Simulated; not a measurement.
Cf4+, configuration [Rn] 5f8 (the NIST ground configuration).

Method: scalar-relativistic Kohn-Sham, r2SCAN, spin-polarised, spherical densities, finite nucleus; open shells are filled with parallel spins first (spin-orbit coupling, left out, can overturn this in heavy ions); meta-GGA in the generalised Kohn-Sham scheme; Fermi nuclear charge, rms radius 5.84 fm (estimated from 0.836 A^(1/3) + 0.57 fm); computed with a radial shooting solver on a logarithmic mesh with Libxc functionals.

Energy parts (hartree):
part                       energy
total                 -32914.0256
kinetic                39790.7273
electron-nucleus      -84156.1861
Hartree                11980.1628
exchange-correlation    -528.7295

Orbitals (lengths in bohr, moments of r in powers of bohr):
orbital  occ.  eigenvalue (hartree)      <r^2>
1s up       1             -4986.121  0.0002180
1s down     1             -4986.121  0.0002180
2s up       1             -958.4447   0.003226
2s down     1             -958.4448   0.003226
2p up       3             -777.7381   0.002992
2p down     3             -777.7377   0.002992
3s up       1             -248.7379    0.02067
3s down     1             -248.6925    0.02067
3p up       3             -199.1588    0.02277
3p down     3             -199.1107    0.02277
3d up       5             -160.1063    0.01910
3d down     5             -160.0695    0.01910
4s up       1             -67.26028    0.09404
4s down     1             -67.23984    0.09409
4p up       3             -51.05475     0.1116
4p down     3             -51.04246     0.1116
4d up       5             -36.10927     0.1210
4d down     5             -36.09320     0.1210
4f up       7             -20.83741     0.1159
4f down     7             -20.80069     0.1158
5s up       1             -16.74532     0.3914
5s down     1             -16.62133     0.3885
5p up       3             -11.62819     0.5006
5p down     3             -11.45699     0.4968
5d up       5              -6.55456     0.6737
5d down     5              -6.35130     0.6712
5f up       7              -1.87423      1.352
5f down     1              -1.68083      1.433
6s up       1              -3.78101      1.793
6s down     1              -3.63115      1.851
6p up       3              -2.47544      2.636
6p down     3              -2.37868      2.738

The highest occupied level is 5f down at -45.738 eV. Spin moment in Bohr magnetons: 6.

The run behind this took 0.39 s of wall time on one thread (processor not recorded).
